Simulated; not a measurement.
All-electron atom: Ge3+ in [Ar] 3d10 4f1 (not the ground configuration).

Calculated with a radial shooting solver on a logarithmic mesh with Libxc functionals: Dirac Kohn-Sham, revPBE, spin-unpolarised, spherical densities, finite nucleus; open shells fill j = l - 1/2 first; Fermi nuclear charge, rms radius 4.0742 fm.

Energy parts (hartree):
| part | energy |
|---|---|
| total | -2095.78622 |
| kinetic | 2140.22347 |
| electron-nucleus | -5013.71524 |
| Hartree | 856.41266 |
| exchange-correlation | -78.70710 |

Orbitals (lengths in bohr, moments of r in powers of bohr; <r^-3> diverges for s and p1/2; r(max) is where P^2 peaks):
orbital  occ.  eigenvalue (hartree)   r(max)   <r^-3>     <r^2>  small-component weight
1s1/2       2             -404.3076  0.03072        -  0.002972                1.34e-02
2s1/2       2             -51.94739   0.1761        -   0.05195                2.60e-03
2p1/2       2             -46.37300   0.1392        -   0.04033                2.58e-03
2p3/2       4             -45.20132   0.1421    958.9   0.04182                2.53e-03
3s1/2       2              -7.74078   0.5426        -    0.4483                5.95e-04
3p1/2       2              -5.90105   0.5378        -    0.4794                5.45e-04
3p3/2       4              -5.74377   0.5462    129.8    0.4950                5.31e-04
3d3/2       4              -2.62117   0.5017    14.76    0.6426                4.08e-04
3d5/2       6              -2.59919   0.5045    14.35    0.6507                4.04e-04
4s1/2       0              -1.66833    1.583        -     3.625                9.90e-05
4p1/2       0              -1.27359    1.787        -     4.793                7.76e-05
4p3/2       0              -1.25758    1.810    13.33     4.911                7.62e-05
4f5/2       1              -0.42916    3.987  0.02798     21.51                1.42e-05
4f7/2       0              -0.42915    3.987  0.02797     21.51                1.42e-05

The highest occupied level is 4f5/2 at -11.678 eV. The configuration is held as typed, so some empty levels lie below it. Summed over all electrons, <r^2> = 32.18 bohr^2, which gives a Langevin (diamagnetic) susceptibility term of -25.5 x 10^-6 cm^3/mol. The density falls to 0.001 e/bohr^3 at r = 4.57 bohr.

Run time: the run behind this needed 0.12 s on one thread of Intel Xeon Platinum 8488C. The host was shared with other jobs, which can slow a run.
